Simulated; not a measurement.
Reactions of Cl₃FH₂Si₂, SMILES `F[Si](Cl)(Cl)[SiH2]Cl`.

Gas-phase electronic energies from the program, PBE0-D4/def2-TZVP geometries. CCSD(T)/CBS adds triple-zeta CCSD(T) − MP2 to the extrapolated MP2 energy (def2 sets, frozen cores). This one scheme is used for every species, atoms too. For atomizations the MP2-based limit and the directly extrapolated one differ by several kJ/mol either way, and by 10 to 25 for some Ge, Se and Sn compounds, so smaller differences from it don't rank the levels. Open shells (•) are unrestricted, without spin–orbit coupling. Spin–orbit coupling would lower the free atoms: a little for Cl, F, Si. For Ge outer-core shells are correlated without core-valence functions, so the limit isn't a true one: a few kJ/mol of doubt a bond, and 10 to 20 or more in all where bonds break to atoms. Scalar relativity is left out up to krypton. Each species was taken in one conformer, which may not be the lowest.

Question: Order these by ΔE at CCSD(T)/CBS, lowest first. (Best estimate.)
A. `F[Si](Cl)(Cl)[SiH2]Cl` + H₂ → `Cl[SiH2][SiH](Cl)Cl` + H–F
B. `F[Si](Cl)(Cl)[SiH2]Cl` + `NB(F)S` → `NB(F)[SiH2]Cl` + `F[Si](S)(Cl)Cl`
C. `F[Si](Cl)(Cl)[SiH2]Cl` + `CC(=O)O` → `CC(=O)O[Si](F)(Cl)Cl` + `[SiH3]Cl`
D. `F[Si](Cl)(Cl)[SiH2]Cl` + `[OH][GeH3]` → `F[Si](Cl)(Cl)[O][GeH3]` + `[SiH3]Cl`
E. `F[Si](Cl)(Cl)[SiH2]Cl` + `COC(N)F` → `CO[Si](F)(Cl)Cl` + `NC(F)[SiH2]Cl`
F. `F[Si](Cl)(Cl)[SiH2]Cl` + NH₃ → `N[Si](F)(Cl)Cl` + `[SiH3]Cl`
G. `F[Si](Cl)(Cl)[SiH2]Cl` → 3 Cl• + F• + 2 H• + 2 Si•

Answer: D (-145.6 kJ/mol), E (-124.2 kJ/mol), C (-95.5 kJ/mol), F (-78.6 kJ/mol), B (+3.6 kJ/mol), A (+118.3 kJ/mol), G (+2688.2 kJ/mol).

Largest T1 diagnostic: 0.015, for `CC(=O)O`.

Wall times of runs on species here (2 to 11 atoms): PBE0-D4/def2-TZVP relaxation (17 runs), 0.15 s to 4 min each on 2 to 4 threads, plus one NVIDIA H100 GPU for 2 of the runs; PBE0-D4/def2-TZVP vibrational analysis (12 runs), 0.15 s to 2.8 min each on 2 to 4 threads, plus one NVIDIA H100 GPU for 2 of the runs. They ran on various AMD EPYC, Arm Neoverse and Intel Xeon processors (where recorded). Some hosts and some GPUs were shared, so the times are rough. The program was a development build.
